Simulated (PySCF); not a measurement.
A mixed set of molecules. Computed with TDDFT CAM-B3LYP/def2-SVPD, vertical, gas phase, core orbitals frozen in the response (PySCF 2.14.0, density-fitted response routines). Geometries: PBE0-D3(BJ)/def2-SVP; one conformer of each isolated species. Triplets are in the Tamm–Dancoff approximation. Relativistic effects are left out although some hold elements past zinc.

Task: Rank by computed lowest singlet excitation energy, lowest first.
A. `C([Si](N)(N)C)[SiH3]`
B. `[BH3-][AsH2+]C(C)C`
C. `CS(=O)(=O)C1CCC1`
D. `[F][Cu]<-[PH3]`
E. `C1CCC[Se]CC1`
F. `C([SiH3])[Si@H](N)NC`
G. `ClC(Cl)[C@H]1CO1`
H. `[H][Ge]([H])([C]#C)[C]#C`

Result: E (4.76 eV), D (5.21 eV), H (6.08 eV), F (6.20 eV), A (6.45 eV), G (7.03 eV), B (7.22 eV), C (7.55 eV).

```json
{"SMILES": "C1CCC[Se]CC1", "S1 (eV)": "4.76", "HOMO (eV)": "-7.18", "T1 (eV)": "4.34", "gap (eV)": "8.22", "LUMO (eV)": "1.03", "first f ≥ 0.01 (nm)": "222", "S1 mainly": "H→L (74%)"}
{"SMILES": "[F][Cu]<-[PH3]", "S1 (eV)": "5.21", "HOMO (eV)": "-8.82", "T1 (eV)": "4.79", "gap (eV)": "8.92", "LUMO (eV)": "0.10", "first f ≥ 0.01 (nm)": "238", "S1 mainly": "H→L/L+1/L+2 (≥92%)"}
{"SMILES": "[H][Ge]([H])([C]#C)[C]#C", "S1 (eV)": "6.08", "HOMO (eV)": "-9.48", "T1 (eV)": "4.98", "gap (eV)": "10.26", "LUMO (eV)": "0.78", "first f ≥ 0.01 (nm)": "160", "S1 mainly": "H-1→L+1 (28%)"}
{"SMILES": "CN[Si@@H](N)C[SiH3]", "S1 (eV)": "6.20", "HOMO (eV)": "-7.97", "T1 (eV)": "5.97", "gap (eV)": "9.12", "LUMO (eV)": "1.15", "first f ≥ 0.01 (nm)": "189", "S1 mainly": "H→L (33%)"}
{"SMILES": "C[Si](N)(N)C[SiH3]", "S1 (eV)": "6.45", "HOMO (eV)": "-8.45", "T1 (eV)": "6.15", "gap (eV)": "9.40", "LUMO (eV)": "0.94", "first f ≥ 0.01 (nm)": "192", "S1 mainly": "H→L (74%)"}
{"SMILES": "ClC(Cl)[C@H]1CO1", "S1 (eV)": "7.03", "HOMO (eV)": "-9.87", "T1 (eV)": "6.40", "gap (eV)": "10.59", "LUMO (eV)": "0.72", "first f ≥ 0.01 (nm)": "172", "S1 mainly": "H→L (56%)"}
{"SMILES": "[BH3-][AsH2+]C(C)C", "S1 (eV)": "7.22", "HOMO (eV)": "-9.44", "T1 (eV)": "6.71", "gap (eV)": "10.19", "LUMO (eV)": "0.75", "first f ≥ 0.01 (nm)": "172", "S1 mainly": "H→L (81%)"}
{"SMILES": "CS(=O)(=O)C1CCC1", "S1 (eV)": "7.55", "HOMO (eV)": "-9.53", "T1 (eV)": "7.37", "gap (eV)": "10.32", "LUMO (eV)": "0.80", "first f ≥ 0.01 (nm)": "154", "S1 mainly": "H→L (83%)"}
```

H and L stand for HOMO and LUMO. A slash joins orbitals within 0.01 eV of each other, whose weights are summed (≥ marks a lower bound).

- `C1CCC[Se]CC1`: Löwdin shares by element: HOMO selenium 71%, carbon 18% or more; LUMO selenium 63%, carbon 6% or more, hydrogen 5% or more (atoms not listed hold the other 26%).
- `[F][Cu]<-[PH3]`: for S1 the Löwdin share of copper is 71% in HOMO and 40% in LUMO+1.
- `[H][Ge]([H])([C]#C)[C]#C`: Löwdin shares by element: HOMO carbon 76% (atoms not listed hold the other 24%); LUMO carbon 37% or more, germanium 31% (atoms not listed hold the other 32%).
- `CN[Si@@H](N)C[SiH3]`: Löwdin shares by element: HOMO nitrogen 55% or more, carbon 19%, silicon 7% or more (atoms not listed hold the other 20%); LUMO silicon 36%, hydrogen 21% or more (atoms not listed hold the other 43%).
- `C[Si](N)(N)C[SiH3]`: Löwdin shares by element: HOMO nitrogen 52%, carbon 11% or more, silicon 9% or more (atoms not listed hold the other 27%); LUMO silicon 37%, carbon 7% or more, hydrogen 6% or more (atoms not listed hold the other 51%).
- `ClC(Cl)[C@H]1CO1`: Löwdin shares by element: HOMO oxygen 49%, chlorine 24%, carbon 7% or more (atoms not listed hold the other 21%); LUMO chlorine 67%, carbon 21% or more.
- `[BH3-][AsH2+]C(C)C`: Löwdin shares by element: HOMO boron 27%, arsenic 25%, hydrogen 16% or more, carbon 12% or more (atoms not listed hold the other 20%); LUMO hydrogen 24% or more, arsenic 21%, carbon 12% or more (atoms not listed hold the other 43%).
- `CS(=O)(=O)C1CCC1`: Löwdin shares by element: HOMO oxygen 47%, carbon 14% or more, sulfur 12% (atoms not listed hold the other 27%); LUMO sulfur 26%, hydrogen 19% or more, carbon 9% or more (atoms not listed hold the other 46%).

Time and hardware: 8 timed runs behind this (TDDFT CAM-B3LYP/def2-SVPD; inputs of 6 to 19 atoms) needed 9.9 s to 8.5 min of wall time each (median 3.5 min), on one thread of Arm Neoverse V2 or Intel Xeon Platinum 8259CL (where recorded). Some hosts were shared with other jobs.
